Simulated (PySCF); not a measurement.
## How methods differ on the excitation energy of Pa²⁺

Pa²⁺ [Rn] 5f2 6d1 (high-spin determinant) → Pa²⁺ [Rn] 5f1 6d2 (high-spin determinant), as a difference of total energies. Calculation: PySCF 2.14, in cc-pVDZ-X2C (9s8p6d4f1g, 100 functions); scalar relativity by spin-free X2C-1e. Correlated levels: valence: [Xe] 4f14 5d10 frozen. The calculations carry no spin-orbit coupling.

```
           method  excitation energy (cm⁻¹)
              UHF                    4136.7
    MP2 (valence)                    7897.4
SCS-MP2 (valence)                    7244.3
   CCSD (valence)                    6980.0
CCSD(T) (valence)                    7036.1
```

**Question.** How much does correlation contribute at CCSD(T) (valence)?

**Answer.** 7036.1 − (4136.7) = 2899.4 cm⁻¹, measured against UHF.

One determinant can mix LS terms or lose the atom's symmetry, so its energy needn't be that of a pure term.
